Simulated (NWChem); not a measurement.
|  | SMILES | formula | geometry optimised at |
|---|---|---|---|
| A | F[Si][SiH3] | Si2H3F, singlet | PBE-D3(BJ)/def2-SVP |
| B | FC=C=C(Cl)Cl | C3HCl2F | PBE0/def2-SVP |
| C | C1COCCO1 | C4H8O2 | PBE-D3(BJ)/def2-SVP |
| D | C[Si](Cl)(Cl)Cl | CH3Cl3Si | B3LYP/6-31G* (spherical d) |

Rank by dipole moment, lowest first, as NWChem gives it at TPSS/def2-SVP. Flexible species stand in one conformer each, which need not be the lowest.

C (0.00 D), A (0.81 D), B (1.22 D), D (2.08 D)
